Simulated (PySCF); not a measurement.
C3H8N (SMILES [CH2]NCC), doublet, at a GFN2-xTB geometry; PySCF with MP2/STO-3G.

Starting point, a job that works:

PySCF was given this input:
```python
from pyscf import gto, scf, mp

mol = gto.Mole()
mol.atom = '''
    C     1.838378    0.507686    0.145237
    N     0.470152    0.430494    0.367500
    C    -0.351183   -0.324369   -0.548644
    C    -1.737169   -0.545382    0.044242
    H     2.310593   -0.390535   -0.207466
    H     2.387025    1.144895    0.812663
    H     0.054203    1.310435    0.645959
    H    -0.444851    0.178866   -1.525646
    H     0.142965   -1.285158   -0.716877
    H    -1.658030   -1.048781    1.004448
    H    -2.338236   -1.156372   -0.623640
    H    -2.244886    0.405585    0.193051
'''
mol.basis = 'sto-3g'
mol.charge = 0
mol.spin = 1
mol.verbose = 4
mol.build()

mf = scf.UHF(mol)
mf.kernel()

pt = mp.MP2(mf)
pt.kernel()
print('E(MP2) = %.10f' % pt.e_tot)
mf.analyze()
```

It converges to -170.74002 Eh.

Edit:
```diff
 mol.spin = 1
+mol.max_memory = 4
 mol.build()
```

Q: What does the program do after this edit?

A: max_memory was typed in GB, but PySCF reads MB. The program accepts it and gives the same energy as the correct input, -170.74002 Eh, so here the slip does no harm.

Edit:
```diff
 mf = scf.UHF(mol)
-mf.kernel()
```

Q: Predict the outcome of the edited job.

A: The SCF wasn't run ahead of the correlated step. The program accepts it and gives the same energy as the correct input, -170.74002 Eh, so here the slip does no harm.

Edit:
```diff
-pt = mp.MP2(mf)
+pt = mp.MP2(mf, frozen=8)
 pt.kernel()
```

Q: What does the program do after this edit?

A: frozen was given the number of core electrons, but PySCF reads it as a number of orbitals, so valence orbitals are frozen too. The run ends without an error, but with the wrong result: -170.65494 Eh against -170.74002 Eh for the correct input (53.39 kcal/mol). Signs: MP2 correlation energy -0.1007 Eh in place of -0.1858 Eh.

Edit:
```diff
 mol.atom = '''
-    C     1.838378    0.507686    0.145237
-    N     0.470152    0.430494    0.367500
-    C    -0.351183   -0.324369   -0.548644
-    C    -1.737169   -0.545382    0.044242
-    H     2.310593   -0.390535   -0.207466
-    H     2.387025    1.144895    0.812663
-    H     0.054203    1.310435    0.645959
-    H    -0.444851    0.178866   -1.525646
-    H     0.142965   -1.285158   -0.716877
-    H    -1.658030   -1.048781    1.004448
-    H    -2.338236   -1.156372   -0.623640
-    H    -2.244886    0.405585    0.193051
+C     1.83837788    0.50768624    0.14523692
+N     0.47015236    0.43049383    0.36749993
+C    -0.35118331   -0.32436927   -0.54864423
+C    -1.73716938   -0.54538228    0.04424207
+H     2.31059317   -0.39053467   -0.20746643
+H     2.38702468    1.14489471    0.81266347
+H     0.05420302    1.31043497    0.64595892
+H    -0.44485095    0.17886649   -1.52564641
+H     0.14296480   -1.28515797   -0.71687676
+H    -1.65803034   -1.04878092    1.00444777
+H    -2,33823590   -1.15637235   -0.62364002
+H    -2.24488629    0.40558487    0.19305125
 '''
```

Q: What happens when this is run?

A: A coordinate of atom 11 has a decimal comma. The run doesn't converge: `SCF not converged.`.
